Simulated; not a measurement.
Species: Cr+. Configuration: [Ar] 3d5 (the NIST ground configuration).

Calculated with a radial shooting solver on a logarithmic mesh with Libxc functionals: scalar-relativistic Kohn-Sham, r2SCAN, spin-polarised, spherical densities, finite nucleus; open shells are filled with parallel spins first; meta-GGA in the generalised Kohn-Sham scheme; Fermi nuclear charge, rms radius 3.6452 fm.

Energy parts (eV):
total: -28590.701
kinetic: 28881.537
electron-nucleus: -68089.847
Hartree: 11950.325
exchange-correlation: -1332.716

Orbitals (lengths in bohr, moments of r in powers of bohr):
| orbital | occ. | eigenvalue (eV) | <r> |
|---|---|---|---|
| 1s down | 1 | -5908.693 | 0.06356 |
| 1s up | 1 | -5908.640 | 0.06356 |
| 2s up | 1 | -681.5596 | 0.2927 |
| 2s down | 1 | -679.4522 | 0.2920 |
| 2p up | 3 | -572.2036 | 0.2600 |
| 2p down | 3 | -570.5989 | 0.2592 |
| 3s up | 1 | -84.9895 | 0.9041 |
| 3s down | 1 | -79.2214 | 0.9070 |
| 3p up | 3 | -55.3256 | 0.9694 |
| 3p down | 3 | -49.5294 | 0.9729 |
| 3d up | 5 | -10.9993 | 1.365 |

The highest occupied level is 3d up at -10.999 eV. The electron density at the nucleus is 1.15e+04 e/bohr^3 (large components only). The density falls to 0.001 e/bohr^3 at r = 3.52 bohr.

Cost: the run behind this took 0.19 s of wall time on one thread (processor not recorded).
